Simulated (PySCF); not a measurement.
Input for PySCF:
```python
from pyscf import gto, scf

mol = gto.M(
    atom='''
Cl   -0.00000000   -0.00000000   -1.69095804
I     0.00000000    0.00000000    0.54238277
''',
    basis='sto-3g',
    charge=3,
    spin=1,
    verbose=4,
)

mf = scf.UHF(mol)
mf.kernel()
```

Question: What is the computed <S^2> (HF/STO-3G run with PySCF)?

Answer: 0.764

Question: What is the computed nuclear repulsion energy (HF/STO-3G)?

Answer: 213.4867 Eh

Question: Predict the HOMO energy from HF/STO-3G.

Answer: -34.71 eV

These values belong to the state on which the SCF converged, which isn't shown to be the lowest.
